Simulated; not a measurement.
A structure relaxed at r2SCAN-D4/def2-SVP, charge 0, singlet:

```xyz
8

Au   -0.9905   -0.5702    0.6131
C    -2.8077   -0.9944    0.6526
O    -3.9299   -1.2111    0.5999
O     0.8931   -0.1431    0.6012
C     1.5517    0.5749   -0.4057
H     1.5293    0.0623   -1.3886
H     2.6131    0.6877   -0.1187
H     1.1409    1.5940   -0.5538
```

(1) Give its formula, name or SMILES.

(2) Summarise the bond lengths by kind (pairs closer than 1.2 times the sum of covalent radii, bridged metal pairs left out).

Results:

(1) Au(CO)(OMe) (C2H3AuO2).

(2) 2 × C–O 1.14 to 1.40 Å; 1 × Au–C 1.87 Å; 1 × Au–O 1.93 Å; 3 × C–H 1.11 Å. The metal has 2 neighbours: C 1.87 Å, O 1.93 Å.

In the def2 sets Au takes a core potential; there is no spin–orbit coupling.

The r2SCAN-D4/def2-SVP relaxation behind this (8 atoms in its input) took 17 s on 4 threads of Arm Neoverse V1. The host was shared with other jobs. The program was a development build.
